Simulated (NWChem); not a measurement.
System: C₂H₆InN; SMILES of its parts CC#N.[InH3]

Here is an NWChem input.

```
start job
memory heap 200 mb stack 900 mb global 1100 mb
geometry units angstroms noautoz
  In     1.115069     0.072538     0.476378
  H      1.436764    -1.630925     0.335227
  H      1.729892     1.155680    -0.737819
  H      0.648701     0.716360     2.023585
  C     -3.499883    -0.233845    -1.519936
  C     -2.182434    -0.131173    -0.925879
  N     -1.133627    -0.051974    -0.453635
  H     -3.798224    -1.289862    -1.585728
  H     -3.489986     0.199644    -2.530043
  H     -4.231944     0.307971    -0.904357
end
basis spherical
  * library def2-svp
end
ecp
  In library def2-ecp
end
dft
  xc xpbe96 cpbe96
  iterations 150
  mulliken
end
task dft energy
```

NWChem printed, in part:

```
             Northwest Computational Chemistry Package (NWChem) 7.3.0
             --------------------------------------------------------

 C1  symmetry detected

                             Geometry "geometry" -> ""
                             -------------------------

 Output coordinates in angstroms (scale by  1.889725989 to convert to a.u.)

  No.       Tag          Charge          X              Y              Z
 ---- ---------------- ---------- -------------- -------------- --------------
    1 In                  49.0000    -0.00221972     1.14243298     0.00021596
    2 H                    1.0000    -1.21546953     1.28136880    -1.23829896
    3 H                    1.0000    -0.47147501     1.29228298     1.66839542
    4 H                    1.0000     1.66905721     1.36185689    -0.42936753
    5 C                    6.0000    -0.01891641    -3.89509044     0.00124785
    6 C                    6.0000     0.01240661    -2.44659680    -0.00022333
    7 N                    7.0000     0.03536180    -1.29388349    -0.00306778
    8 H                    1.0000    -0.58029152    -4.25702313    -0.87189049
    9 H                    1.0000    -0.50676790    -4.25814830     0.91695344
   10 H                    1.0000     1.00523907    -4.29224549    -0.04104639

 Effective nuclear repulsion energy (a.u.)     275.0811201142

 Summary of "ao basis" -> "ao basis" (spherical)
 ------------------------------------------------------------------------------
       Tag                 Description            Shells   Functions and Types
 ---------------- ------------------------------  ------  ---------------------
 In                         def2-svp                10       26   4s4p2d
 H                          def2-svp                 3        5   2s1p
 C                          def2-svp                 6       14   3s2p1d
 N                          def2-svp                 6       14   3s2p1d

            General Information
            -------------------
          SCF calculation type: DFT
          Wavefunction type:  closed shell.
          No. of atoms     :    10
          No. of electrons :    46
           Alpha electrons :    23
            Beta electrons :    23
          Charge           :     0
          Spin multiplicity:     1
          Use of symmetry is: off; symmetry adaption is: off
          Maximum number of iterations: 150
          AO basis - number of functions:    98
                     number of shells:    46
          Convergence on energy requested:  1.00D-06
          Convergence on density requested:  1.00D-05
          Convergence on gradient requested:  5.00D-04

              XC Information
              --------------
          PerdewBurkeErnzerhof Exchange Functional  1.000
            Perdew 1991 LDA Correlation Functional  1.000 local
           PerdewBurkeErnz. Correlation Functional  1.000 non-local

             Grid Information
             ----------------
          Grid used for XC integration:  medium
          Radial quadrature: Mura-Knowles
          Angular quadrature: Lebedev.
          Tag              B.-S. Rad. Rad. Pts. Rad. Cut. Ang. Pts.
          ---              ---------- --------- --------- ---------
          In                  1.55      123          13.0       590
          H                   0.35       45          15.0       434
          C                   0.70       49          14.0       434
          N                   0.65       49           9.0       434
          Grid pruning is: on
          Number of quadrature shells:   540
          Spatial weights used:  Erf1

      Superposition of Atomic Density Guess
      -------------------------------------

 Sum of atomic energies:        -350.53977860

      Non-variational initial energy
      ------------------------------

 Total energy =    -323.344853
 1-e energy   =    -822.854741
 2-e energy   =     343.037118
 HOMO         =      -0.325363
 LUMO         =       0.032218

     ---------------------------------------------
      Total Density - Mulliken Population Analysis
     ---------------------------------------------

    Atom       Charge   Shell Charges
 -----------   ------   -------------------------------------------------------
    1 In  21    20.48   2.60 -0.60  0.80  0.39  3.22  2.77  0.87  0.38  9.69  0.35
    2 H    1     1.23   0.69  0.54  0.01
    3 H    1     1.23   0.69  0.54  0.01
    4 H    1     1.23   0.69  0.54  0.01
    5 C    6     6.09   1.99  0.94  0.09  2.01  1.04  0.02
    6 C    6     5.68   1.99  0.98  0.27  1.61  0.77  0.06
    7 N    7     7.49   1.99  1.10  0.51  2.41  1.46  0.03
    8 H    1     0.86   0.64  0.19  0.02
    9 H    1     0.86   0.64  0.19  0.02
   10 H    1     0.86   0.64  0.19  0.02

   convergence    iter        energy       DeltaE   RMS-Dens  Diis-err
 ---------------- ----- ----------------- --------- --------- ---------
 d= 0,ls=0.0,diis     1   -324.2864055085 -4.81D+02  1.56D-02  6.15D-01
 d= 0,ls=0.0,diis     2   -323.8263425442  4.60D-01  1.12D-02  4.54D+00
 d= 0,ls=0.0,diis     3   -324.3681892797 -5.42D-01  2.25D-03  6.45D-02
 d= 0,ls=0.0,diis     4   -324.3740982749 -5.91D-03  9.56D-04  1.00D-02
 d= 0,ls=0.0,diis     5   -324.3755284120 -1.43D-03  1.93D-04  6.30D-04
  Resetting Diis
 d= 0,ls=0.0,diis     6   -324.3756138245 -8.54D-05  3.89D-05  1.59D-05
 d= 0,ls=0.0,diis     7   -324.3756158514 -2.03D-06  2.18D-05  2.01D-06
 d= 0,ls=0.0,diis     8   -324.3756155077  3.44D-07  1.40D-05  5.06D-06
 d= 0,ls=0.0,diis     9   -324.3756160054 -4.98D-07  4.48D-06  8.06D-07

         Total DFT energy =     -324.375616005447
      One electron energy =     -825.674143516972
           Coulomb energy =      381.171211045784
    Exchange-Corr. energy =      -36.345453900527
 Nuclear repulsion energy =      156.472770366269

 Numeric. integr. density =       46.000050165044

                       DFT Final Molecular Orbital Analysis
                       ------------------------------------

 Vector   21  Occ=2.000000D+00  E=-3.164759D-01
              MO Center=  5.0D-03,  8.3D-01, -1.0D-03, r^2= 3.4D+00
   Bfn.  Coefficient  Atom+Function         Bfn.  Coefficient  Atom+Function
  ----- ------------  ---------------      ----- ------------  ---------------
     3      0.549086   1 In s                 1     -0.336177   1 In s
    74      0.258539   7 N  py               72     -0.223655   7 N  s
    71     -0.192171   7 N  s                37      0.169406   4 H  s
    27      0.167984   2 H  s                32      0.168031   3 H  s
    21     -0.135491   1 In d  2              4      0.129271   1 In s

 Vector   22  Occ=2.000000D+00  E=-2.170323D-01
              MO Center= -5.4D-01,  1.2D+00,  2.4D-01, r^2= 3.3D+00
   Bfn.  Coefficient  Atom+Function         Bfn.  Coefficient  Atom+Function
  ----- ------------  ---------------      ----- ------------  ---------------
    32      0.326316   3 H  s                13      0.321549   1 In pz
    27     -0.295732   2 H  s                33      0.225538   3 H  s
    28     -0.204433   2 H  s                16      0.130507   1 In pz
    20     -0.130346   1 In d  1             10     -0.112806   1 In pz
     7     -0.104532   1 In pz               19     -0.074712   1 In d  0

 Vector   23  Occ=2.000000D+00  E=-2.167907D-01
              MO Center=  5.3D-01,  1.2D+00, -2.4D-01, r^2= 3.3D+00
   Bfn.  Coefficient  Atom+Function         Bfn.  Coefficient  Atom+Function
  ----- ------------  ---------------      ----- ------------  ---------------
    37      0.358891   4 H  s                11      0.321533   1 In px
    38      0.247898   4 H  s                27     -0.206358   2 H  s
    32     -0.153471   3 H  s                28     -0.142808   2 H  s
    14      0.130767   1 In px                8     -0.112754   1 In px
    19      0.112730   1 In d  0             33     -0.106158   3 H  s

 Vector   24  Occ=0.000000D+00  E=-4.886474D-02
              MO Center=  8.5D-02, -2.3D+00,  2.6D-02, r^2= 2.8D+00
   Bfn.  Coefficient  Atom+Function         Bfn.  Coefficient  Atom+Function
  ----- ------------  ---------------      ----- ------------  ---------------
    62      0.493192   6 C  px               95     -0.475318  10 H  s
    59      0.472001   6 C  px               76     -0.468965   7 N  px
    73      0.413143   7 N  px               90      0.340184   9 H  s
    48      0.231515   5 C  px               94     -0.210033  10 H  s
    85      0.148031   8 H  s                89      0.147453   9 H  s

 Vector   25  Occ=0.000000D+00  E=-4.874000D-02
              MO Center= -6.0D-02, -2.3D+00, -2.8D-02, r^2= 2.8D+00
   Bfn.  Coefficient  Atom+Function         Bfn.  Coefficient  Atom+Function
  ----- ------------  ---------------      ----- ------------  ---------------
    64      0.493953   6 C  pz               61      0.472059   6 C  pz
    85      0.473782   8 H  s                78     -0.469488   7 N  pz
    75      0.413662   7 N  pz               90     -0.357946   9 H  s
    50      0.231914   5 C  pz               84      0.206576   8 H  s
    89     -0.157787   9 H  s                62      0.135396   6 C  px

 Vector   26  Occ=0.000000D+00  E=-1.621507D-02
              MO Center= -6.6D-03,  4.5D-01,  8.3D-04, r^2= 9.3D+00
   Bfn.  Coefficient  Atom+Function         Bfn.  Coefficient  Atom+Function
  ----- ------------  ---------------      ----- ------------  ---------------
    44      1.086729   5 C  s                15      0.736690   1 In py
    58     -0.460580   6 C  s                72      0.427747   7 N  s
    95     -0.417011  10 H  s                12      0.392650   1 In py
    85     -0.392709   8 H  s                90     -0.394201   9 H  s
    71      0.183539   7 N  s                43      0.169537   5 C  s

     ---------------------------------------------
      Total Density - Mulliken Population Analysis
     ---------------------------------------------

[...]
```

Level: PBE/def2-SVP with def2 effective core potentials on In. All runs use the structure optimised with PBE0/def2-SVP. No frequency run checked for a minimum. def2 effective core potentials on In; no spin-orbit coupling.
